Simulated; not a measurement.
Re, 75 electrons, occupied as [Xe] 4f14 5d5 6s2. All-electron calculation, scalar-relativistic Kohn-Sham, PBE, spin-polarised, spherical densities, finite nucleus; open shells are filled with parallel spins first (spin-orbit coupling, left out, can overturn this in heavy ions); Fermi nuclear charge, rms radius 5.3698 fm. Program: a radial shooting solver on a logarithmic mesh with Libxc functionals.

Local quantities along the radius. ELF = 1/(1 + alpha^2) is the electron localisation function; alpha = (tau - tau_W)/tau_unif compares the Pauli kinetic energy density with that of the uniform gas (summed over spins); 4 pi r^2 rho is in e/bohr. tau is taken from the large components.

| r (bohr) | ELF | alpha | 4 pi r^2 rho |
|---|---|---|---|
| 0.001485 | 0.999 | 0.02565 | 14.74 |
| 0.002045 | 0.999 | 0.02922 | 23.14 |
| 0.002794 | 0.999 | 0.03507 | 34.82 |
| 0.003848 | 0.998 | 0.04552 | 50.72 |
| 0.005299 | 0.996 | 0.06506 | 69.61 |
| 0.007298 | 0.989 | 0.1051 | 88.19 |
| 0.01005 | 0.962 | 0.1974 | 100.7 |
| 0.01384 | 0.844 | 0.4306 | 101.9 |
| 0.01906 | 0.521 | 0.9596 | 94.24 |
| 0.02625 | 0.331 | 1.422 | 92.48 |
| 0.03586 | 0.496 | 1.007 | 110.7 |
| 0.04938 | 0.727 | 0.6125 | 135.8 |
| 0.068 | 0.654 | 0.7279 | 130.7 |
| 0.09365 | 0.357 | 1.343 | 107.7 |
| 0.129 | 0.534 | 0.9340 | 119.0 |
| 0.1776 | 0.719 | 0.6254 | 120.5 |
| 0.2446 | 0.347 | 1.373 | 75.36 |
| 0.3368 | 0.460 | 1.083 | 71.31 |
| 0.4601 | 0.714 | 0.6330 | 74.95 |
| 0.6337 | 0.481 | 1.038 | 41.43 |
| 0.8727 | 0.370 | 1.306 | 21.04 |
| 1.202 | 0.603 | 0.8109 | 13.26 |
| 1.655 | 0.489 | 1.022 | 6.378 |
| 2.279 | 0.374 | 1.293 | 2.853 |
| 3.139 | 0.461 | 1.081 | 1.291 |
| 4.322 | 0.433 | 1.145 | 0.4047 |
| 5.905 | 0.244 | 1.760 | 0.07267 |
| 8.132 | 0.057 | 4.086 | 0.005549 |
| 11.2 | 0.004 | 16.65 | 0.0001402 |

On this mesh the ELF has minima near r = 0.026, 0.094, 0.29, 0.74, 2.3 bohr, which separate the shells, and maxima near 0.058 (0.74), 0.18 (0.72), 0.46 (0.71), 1.2 (0.60), 3.7 (0.47).

Self-consistent cycle (total energy in hartree, residual of the potential): 1: -16683.31059, 8e+00; 2: -16688.79532, 3e+00; 3: -16689.58502, 9e-01; 4: -16689.54861, 4e-01; 5: -16689.56711, 6e-02; 6: -16689.56958, 3e-02; 7: -16689.56983, 1e-02; 8: -16689.56994, 8e-04; 9: -16689.56994, 4e-04; 10: -16689.56994, 1e-05; 11: -16689.56994, 7e-06; 12: -16689.56994, 2e-06; 13: -16689.56994, 7e-08; 14: -16689.56994, 2e-08; 15: -16689.56994, 9e-09.

The calculation behind this took 0.29 s (wall time) on one thread (processor not recorded).
